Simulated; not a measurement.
Results of a calculation; reference values are marked as such.
Th, configuration [Rn] 6d2 7s2. Code: a radial shooting solver on a logarithmic mesh with Libxc functionals. Model: Dirac Kohn-Sham, PBE, spin-unpolarised, spherical densities, finite nucleus; open shells are shared between the two j in proportion to 2j + 1; Fermi nuclear charge, rms radius 5.7848 fm.

Normalised radial functions P(r) = r R(r) (large component), r in bohr:

```
   r/bohr * 6s1/2 (the largest magnitude, 0.878, reaches the edge; | marks zero)
   0.0018                             |  *
 0.002979                             |  *
 0.004892                             |   *
 0.008097                             |  *
   0.0133                             |*
  0.02201                          *  |
  0.03614                       *     |
  0.05983                           * |
  0.09904                             |       *
   0.1626                             |*
   0.2692                  *          |
   0.4421                             |         *
   0.7318                             |       *
    1.202  *                          |
    1.989         *                   |
    3.293                          *  |
    5.407                             *
    8.951                             *
     14.7                             *
```

6s1/2: eigenvalue -45.561 eV, 5 radial nodes at r = 0.0160, 0.0656, 0.169, 0.373, 0.816 bohr, <r> = 1.54 bohr, 90 % of the charge inside 2.18 bohr.

The run behind this took 0.23 s (wall time) on one thread of Intel Xeon Platinum 8488C. The host was shared, so the time is rough.
